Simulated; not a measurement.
Reactions of `CN([SiH2]F)[SiH2]Cl`.

Gas-phase electronic energies from the program, PBE0-D4/def2-TZVP geometries. CCSD(T)/CBS adds triple-zeta CCSD(T) − MP2 to the extrapolated MP2 energy (def2 sets, frozen cores). This one scheme is used for every species. DFT in def2-TZVPP. B3LYP here is the variant with VWN-RPA as its local correlation; programs differ in this. Elements past krypton have def2 core potentials. For Ge, Sn outer-core shells are correlated without core-valence functions, which leaves a few kJ/mol of doubt a bond. Scalar relativity is left out up to krypton. Each species was taken in one conformer, which may not be the lowest.

```
                                                                                reaction  B3LYP-D4 (kJ/mol)  CCSD(T)/CBS(def2) (kJ/mol)
            `CN([SiH2]F)[SiH2]Cl` + `[AlH2][GeH3]` → `F[SiH2][AlH][GeH3]` + `CN[SiH2]Cl`                 76                          80
             `CN([SiH2]F)[SiH2]Cl` + `CO[SiH](O)F` → `CO[SiH](F)O[SiH2]F` + `CN[SiH2]Cl`                -59                         -54
               `CN([SiH2]F)[SiH2]Cl` + `N[SiH2]CCl` → `CN[SiH2]CCl` + `F[SiH2]N[SiH2]Cl`                 -1                           0
`CN([SiH2]F)[SiH2]Cl` + `[CH2]1[AlH][Zn]1` → `[CH3][Al]1[CH2][Zn]1` + `F[SiH2]N[SiH2]Cl`                -84                         -88
                   `CN([SiH2]F)[SiH2]Cl` + `C[SiH2]N` → `C[SiH2]N[SiH2]Cl` + `CN[SiH2]F`                -12                         -10
                       `CN([SiH2]F)[SiH2]Cl` + `[SnH4]` → `Cl[SiH2][SnH3]` + `CN[SiH2]F`                 42                          41
             `CN([SiH2]F)[SiH2]Cl` + `C=CN[SiH3]` → `C=CN([SiH3])[SiH2]Cl` + `CN[SiH2]F`                 13                          11
     `CN([SiH2]F)[SiH2]Cl` + `S[Si](Cl)(Cl)Cl` → `Cl[SiH2]S[Si](Cl)(Cl)Cl` + `CN[SiH2]F`                 -2                           1
             `CN([SiH2]F)[SiH2]Cl` + `CO[SiH](F)S` → `CO[SiH](F)S[SiH2]F` + `CN[SiH2]Cl`                 -1                           2
                         `CN([SiH2]F)[SiH2]Cl` + `C=CCN` → `C=CCN[SiH2]Cl` + `CN[SiH2]F`                -12                          -7
```

Largest T1 diagnostic: 0.020, for `[CH2]1[AlH][Zn]1`.

Wall-clock times of runs on species here (5 to 14 atoms): PBE0-D4/def2-TZVPP single point (24 runs), 0.6 to 17 s each on 2 to 4 threads, plus one NVIDIA H100 GPU for 6 of the runs; B3LYP-D4/def2-TZVPP single point (24 runs), 0.8 to 16 s each on 2 to 4 threads, plus one NVIDIA H100 GPU for 6 of the runs; CCSD(T)/def2-TZVPP single point (22 runs), 3.6 s to 5.3 min each on 2 to 4 threads, plus one NVIDIA H100 GPU for 8 of the runs; PBE0-D4/def2-TZVP vibrational analysis (16 runs), 22 s to 4.1 min each on 2 to 4 threads, plus one NVIDIA H100 GPU for one of the runs. They ran on various AMD EPYC, Arm Neoverse and Intel Xeon processors (where recorded). Some hosts and some GPUs were shared, and the program was a development build.
